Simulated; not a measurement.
C5H5In (SMILES [In+].c1cc[cH-]c1), singlet, geometry from GFN2-xTB (such geometries of metal compounds can be far from the true shape) (core potentials on In). Base run: CAM-B3LYP/def2-SV(P).

Input for the program:
Input:
```yaml
crystal:
  periodic: [false, false, false]
  atoms:
    - {symbol: In, position_ang: [0.67888364, 0.06652861, -0.69612071]}
    - {symbol: C, position_ang: [-0.46143151, -1.12339563, 1.33101063]}
    - {symbol: C, position_ang: [-1.46846475, -0.97907176, 0.36270627]}
    - {symbol: C, position_ang: [-1.74447993, 0.39106146, 0.22447001]}
    - {symbol: C, position_ang: [-0.90803345, 1.09352650, 1.10733967]}
    - {symbol: C, position_ang: [-0.11506591, 0.15754054, 1.79121939]}
    - {symbol: H, position_ang: [-0.10797184, -2.05865723, 1.74028790]}
    - {symbol: H, position_ang: [-2.02090592, -1.78450338, -0.09907782]}
    - {symbol: H, position_ang: [-2.54521715, 0.81816594, -0.36166782]}
    - {symbol: H, position_ang: [-0.95632523, 2.15255020, 1.31540836]}
    - {symbol: H, position_ang: [0.54997521, 0.37457570, 2.61448844]}
basis:
  gaussian:
    orbitals: def2-SV_P_.json
hamiltonian:
  xc: cam_b3lyp
```
The basis file holds def2-SV(P) in the JSON format of the Basis Set Exchange.

The base run was repeated with changes; each row names its change, and settings that it needs were set with it.

```json
[
 {"change": "base", "ΔE vs base (mEh)": "0.000"},
 {"change": "lower_state_search = light", "ΔE vs base (mEh)": "0.000"},
 {"change": "point_charge = charge:1.0 position_ang:0.5694, 3.7262, -2.5418", "ΔE vs base (mEh)": "-7.117"},
 {"change": "lower_state_search = full", "ΔE vs base (mEh)": "0.000"},
 {"change": "point_charge = charge:-1.0 position_ang:-0.6302, 4.7759, 2.924", "ΔE vs base (mEh)": "-6.573"},
 {"change": "lower_state_search = off", "ΔE vs base (mEh)": "0.000"},
 {"change": "final_grid = 10, 20, 41", "ΔE vs base (mEh)": "0.000"},
 {"change": "nuclear_model = gaussian", "ΔE vs base (mEh)": "0.016"},
 {"change": "fitting.mean_field = def2-universal-JKFIT", "ΔE vs base (mEh)": "…"},
 {"change": "final_grid = 6, 12, 29", "ΔE vs base (mEh)": "0.001"},
 {"change": "final_grid = 4, 8, 17", "ΔE vs base (mEh)": "…"}
]
```

### Question
What belongs in the gaps?

### Answer

- fitting.mean_field = def2-universal-JKFIT, ΔE vs base (mEh): -0.059
- final_grid = 4, 8, 17, ΔE vs base (mEh): 0.500
